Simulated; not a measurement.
A set of 12 reactions (redistribution), with CCSD(T)/CBS values in kJ/mol:

| reaction | ΔE |
| --- | --- |
| `FC[NH][AlH][SH]` + `CC[SiH2]F` → `C[CH2][AlH][SH]` + `FCN[SiH2]F` | 31.4 |
| `[CH3][GaH][BH]CO` + `F[SiH3]` → `OCB[SiH3]` + `[CH3][GaH][F]` | 44.9 |
| `BB(C)[SiH2]F` + `BC([SiH3])OC` → `BB(C)OC` + `BC([SiH3])[SiH2]F` | -268.5 |
| `CSB(F)Cl` + `F[SiH](S)[GeH3]` → `F[B](Cl)[GeH3]` + `CS[SiH](F)S` | 26.3 |
| `BB(C)[SiH2]F` + `BCSC[SiH3]` → `BCS[SiH2]F` + `BB(C)C[SiH3]` | -140.4 |
| `B[SiH2]N` + `F[SiH2]CS` → `N[SiH2]F` + `B[SiH2]CS` | -21.8 |
| `CC[O][Ga]([F])[Cl]` + `[F][In]([F])[SiH3]` → `[F][Ga]([SiH3])[Cl]` + `CC[O][In]([F])[F]` | 55.9 |
| `C=C[Se]CC` + `C=CCO[SiH3]` → `C=CC[Se]C=C` + `CCO[SiH3]` | -7.9 |
| `BS` + `[SiH3]OC[SiH2]Cl` → `BOC[SiH2]Cl` + `[SiH3]S` | -16.2 |
| `C#C[Se][SiH3]` + `CC[Se]C` → `CC[Se][SiH3]` + `C#C[Se]C` | -3.6 |
| `N=CB[SiH3]` + `NCO[SiH2]Cl` → `[SiH3]CO[SiH2]Cl` + `N=CBN` | -192.0 |
| `[Cl][Hf]([Cl])([Cl])[SeH]` + `O[SiH2][S][GeH3]` → `[OH][Hf]([Cl])([Cl])[SeH]` + `Cl[SiH2][S][GeH3]` | 19.8 |

Computed with an electronic-structure code on PBE0-D4/def2-TZVP structures; ΔE is electronic, products minus reactants. CBS: MP2 limit from def2 TZ/QZ plus the TZ coupled-cluster correction, frozen cores. This one scheme is used for every species. Functionals use def2-TZVPP. B3LYP here is the variant with VWN-RPA as its local correlation; programs differ in this. Elements past krypton have def2 core potentials. For Ga, Ge, Hf, In, Se outer-core shells are correlated without core-valence functions, which leaves a few kJ/mol of doubt a bond. Scalar relativity is left out up to krypton. Each species was taken in one conformer, which may not be the lowest. Close contacts that the SMILES don't draw, and that count in the energies: O···Ga 2.46 Å in `[CH3][GaH][BH]CO`.

Q: Give the mean, mean absolute and largest difference (level minus CCSD(T)/CBS, kJ/mol) for: PBE-D4, r2SCAN-D4, B3LYP-D4, ωB97X-V, ωB97M-V, B2PLYP, PBE0, B3LYP, HF/def2-TZVPP, CCSD/def2-TZVPP, CCSD(T)/def2-TZVPP, MP2/def2-QZVPP, HF/CBS(def2), CCSD/CBS(def2). (An estimate is asked.)

A: The calculation gave: 
```json
{"level": "PBE-D4", "mean": "3.4", "mean absolute": "9.6", "largest": "42.3"}
{"level": "r2SCAN-D4", "mean": "2.7", "mean absolute": "5.3", "largest": "22.7"}
{"level": "B3LYP-D4", "mean": "1.9", "mean absolute": "4.2", "largest": "17.9"}
{"level": "ωB97X-V", "mean": "1.1", "mean absolute": "4.1", "largest": "-11.5"}
{"level": "ωB97M-V", "mean": "0.1", "mean absolute": "2.5", "largest": "6.1"}
{"level": "B2PLYP", "mean": "1.0", "mean absolute": "2.8", "largest": "-9.0"}
{"level": "PBE0", "mean": "2.5", "mean absolute": "6.8", "largest": "24.5"}
{"level": "B3LYP", "mean": "2.2", "mean absolute": "5.3", "largest": "19.1"}
{"level": "HF/def2-TZVPP", "mean": "0.3", "mean absolute": "5.9", "largest": "-18.2"}
{"level": "CCSD/def2-TZVPP", "mean": "1.2", "mean absolute": "2.2", "largest": "11.2"}
{"level": "CCSD(T)/def2-TZVPP", "mean": "1.1", "mean absolute": "1.6", "largest": "8.1"}
{"level": "MP2/def2-QZVPP", "mean": "-1.4", "mean absolute": "4.0", "largest": "-13.8"}
{"level": "HF/CBS(def2)", "mean": "-0.1", "mean absolute": "6.0", "largest": "-19.6"}
{"level": "CCSD/CBS(def2)", "mean": "0.0", "mean absolute": "1.1", "largest": "-3.6"}
```

The largest T1 diagnostic in the set is 0.017, for `CC[O][In]([F])[F]` (customary mark 0.02).

CCSD(T)/CBS is a level of theory with its own doubt, and the functionals carry their triple-zeta basis error, so these figures describe this set and don't rank the functionals.

Wall-clock times of runs on species here (5 to 15 atoms): PBE-D4/def2-TZVPP single point (47 runs), 0.65 to 7 s each on 2 to 4 threads, plus one NVIDIA H100 GPU for 4 of the runs; B3LYP-D4/def2-TZVPP single point (47 runs), 0.75 to 13 s each on 2 to 4 threads, plus one NVIDIA H100 GPU for 4 of the runs; wB97X-V/def2-TZVPP single point (47 runs), 1.6 to 22 s each on 2 to 4 threads, plus one NVIDIA H100 GPU for 4 of the runs; CCSD(T)/def2-QZVPP single point (4 runs), 8.5 to 43 s each on 2 threads, plus one NVIDIA H100 GPU for 2 of the runs; PBE0-D4/def2-TZVP relaxation (47 runs), 2.8 s to 3.7 min each on 2 to 4 threads, plus one NVIDIA H100 GPU for 6 of the runs; CCSD(T)/def2-TZVPP single point (47 runs), 1.4 s to 11 min each on 2 to 4 threads, plus one NVIDIA H100 GPU for 7 of the runs. They ran on various AMD EPYC and Arm Neoverse processors (where recorded). Some hosts and some GPUs were shared, and the program was a development build.
